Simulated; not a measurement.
Values are calculated unless marked as measured or tabulated.
All-electron atom: Ac47+ in [Kr] 4d6. Level of theory: Dirac Kohn-Sham, LB94 model potential, spin-unpolarised, spherical densities, finite nucleus; open shells fill j = l - 1/2 first; Fermi nuclear charge, rms radius 5.6697 fm (a radial shooting solver on a logarithmic mesh with Libxc functionals). Some entries of the table are withheld. Estimate them.

| orbital | occ. | eigenvalue (hartree) | r(max) (bohr) | <r> (bohr) |
|---|---|---|---|---|
| 1s1/2 | 2 | -4019.394 | 0.008611 | 0.01432 |
| 2s1/2 | 2 | -810.6434 | 0.05099 | (1) |
| 2p1/2 | 2 | -785.0714 | 0.03663 | 0.04820 |
| 2p3/2 | 4 | -664.7491 | 0.04522 | 0.05802 |
| 3s1/2 | 2 | (2) | 0.1433 | 0.1532 |
| 3p1/2 | 2 | -252.0773 | 0.1327 | 0.1439 |
| 3p3/2 | 4 | -224.0660 | 0.1495 | 0.1609 |
| 3d3/2 | 4 | -205.3316 | 0.1152 | (3) |
| 3d5/2 | 6 | -199.5172 | 0.1197 | (4) |
| 4s1/2 | 2 | -118.3716 | 0.3073 | 0.3134 |
| 4p1/2 | 2 | -113.2033 | 0.3017 | (5) |
| 4p3/2 | 4 | -104.3845 | 0.3297 | (6) |
| 4d3/2 | 4 | -96.21738 | 0.3126 | 0.3230 |
| 4d5/2 | 2 | -94.40225 | 0.3202 | 0.3303 |

Answer. 
(1) 2s1/2 <r> (bohr): 0.05935
(2) 3s1/2 eigenvalue (hartree): -263.7280
(3) 3d3/2 <r> (bohr): 0.1389
(4) 3d5/2 <r> (bohr): 0.1439
(5) 4p1/2 <r> (bohr): 0.3088
(6) 4p3/2 <r> (bohr): 0.3355

Cost: the run behind this took 0.1 s (wall time) on one thread (processor not recorded).
